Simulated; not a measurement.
The numbers below are computed, except where a source is named.
Polarisability of the promethium ion Pm7+, [Kr] 4d10 4f3 5s2 5p3, at imaginary frequency. Code: a radial shooting solver on a logarithmic mesh with Libxc functionals. Model: scalar-relativistic Kohn-Sham, LDA (Slater exchange, VWN5 correlation), spin-polarised, spherical densities, finite nucleus; open shells are filled with parallel spins first (spin-orbit coupling, left out, can overturn this in heavy ions); Fermi nuclear charge, rms radius 4.962 fm. Response by self-consistent Sternheimer equations with the Hartree and adiabatic LDA kernel, the relativistic mass of each level held fixed and spin-orbit coupling left out.

w (hartree)  alpha1(iw) (bohr^3)
0.00266                    2.951
0.0143                     2.951
0.0360                     2.949
0.0697                     2.944
0.118                      2.930
0.186                      2.900
0.280                      2.838
0.413                      2.718
0.605                      2.502
0.892                      2.151
1.35                       1.660
2.12                       1.110
3.59                      0.6278
6.94                      0.2740
17.5                     0.06862

Static values: alpha1 = 2.951 bohr^3 (0.4373 angstrom^3; uncoupled 5.044). C6 = 10.76, triple-dipole C9 = 22.19 atomic units. One-pole (London) frequency 4 C6 / (3 alpha1^2) = 1.647 hartree, against 3.750 for minus the highest occupied eigenvalue.

The calculation behind this took 1.5 s of wall time on one thread (processor not recorded).
